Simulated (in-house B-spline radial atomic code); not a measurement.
Ionisation energies along the 80-electron series, configuration [Xe] 4f14 5d10 6s2, as differences of self-consistent energies. NIST's values go from ground level to ground level; the uncertainty of those that are theory runs from under 0.1 % in few-electron ions to several per cent in heavy many-electron ones. Computed with a radial B-spline atomic code at the basis-set limit: non-relativistic Hartree-Fock, average of the configuration, point nuclei.

This level leaves out relativity, spin-orbit splitting included, which matters for heavy ions.

```tsv
ion	configuration after	ionisation energy (eV)	IE/(q+1)² (eV)	-ε less Coulomb ΔSCF (eV)	tabulated value (eV)	tabulated kind	computed minus tabulated (eV)
Hg	[Xe] 4f14 5d10 6s1	6.8	6.83	0.27342	10.4375	measured	-3.6
Tl+	[Xe] 4f14 5d10 6s1	15.7	3.9273	0.23276	20.4283	measured	-4.7
Pb2+	[Xe] 4f14 5d10 6s1	26.1	2.9002	0.21521	31.9373	measured	-5.8
Bi3+	[Xe] 4f14 5d10 6s1	37.8	2.3613	0.20567	45.37	measured	-7.6
Po4+	[Xe] 4f14 5d10 6s1	50.6	2.025	0.19987	57	tabulated theory	-6.4
At5+	[Xe] 4f14 5d10 6s1	64.6	1.7932	0.19611	72	tabulated theory	-7.4
Rn6+	[Xe] 4f14 5d10 6s1	79.5	1.6228	0.19357	88	tabulated theory	-8.5
Fr7+	[Xe] 4f14 5d10 6s1	95.5	1.4918	0.19182	106	tabulated theory	-10.5
Ra8+	[Xe] 4f14 5d10 6s1	112.4	1.3876	0.19059	124	tabulated theory	-11.6
Ac9+	[Xe] 4f14 5d10 6s1	130.2	1.3025	0.18973	143.9	tabulated theory	-13.7
Th10+	[Xe] 4f14 5d10 6s1	149.0	1.2316	0.18914	165	tabulated theory	-16.0
Pa11+	[Xe] 4f14 5d10 6s1	?	?	?	?	tabulated theory	?
U12+	[Xe] 4f14 5d10 6s1	?	?	?	?	tabulated theory	?
Np13+	[Xe] 4f14 5d10 6s1	210.7	1.0749	0.18835	233	tabulated theory	-22.3
Pu14+	[Xe] 4f14 5d10 6s1	?	?	?	?	tabulated theory	?
Am15+	[Xe] 4f14 5d10 6s1	256.1	1.0005	0.18833	284	tabulated theory	-27.9
Cm16+	[Xe] 4f14 5d10 6s1	280.1	0.96926	0.18841	311	tabulated theory	-30.9
Bk17+	[Xe] 4f14 5d10 6s1	305.0	0.94121	0.18855	339	tabulated theory	-34.0
```

Problem. Fill in the row of Pa11+.

Solution. ionisation energy (eV): 168.7; IE/(q+1)² (eV): 1.1715; -ε less Coulomb ΔSCF (eV): 0.18874; tabulated value (eV): 187; computed minus tabulated (eV): -18.3.

Problem. Fill in the row of U12+.

Solution. ionisation energy (eV): 189.2; IE/(q+1)² (eV): 1.1198; -ε less Coulomb ΔSCF (eV): 0.18849; tabulated value (eV): 210; computed minus tabulated (eV): -20.8.

Problem. Fill in the row of Pu14+.

Solution. ionisation energy (eV): 233.0; IE/(q+1)² (eV): 1.0354; -ε less Coulomb ΔSCF (eV): 0.1883; tabulated value (eV): 258; computed minus tabulated (eV): -25.0.

Problem. How far is this level of theory from the measured and semi-empirical values?

Solution. Over those 4 rows the differences run from -7.59 to -3.61 eV (mean absolute value 5.4 eV). The calculation leaves out relativity, correlation and, in open shells, the multiplet splittings that an average leaves out.

Cost: 36 timed runs behind this took 0.07 to 0.18 s of wall time each (median 0.11 s), on one thread (processor not recorded).
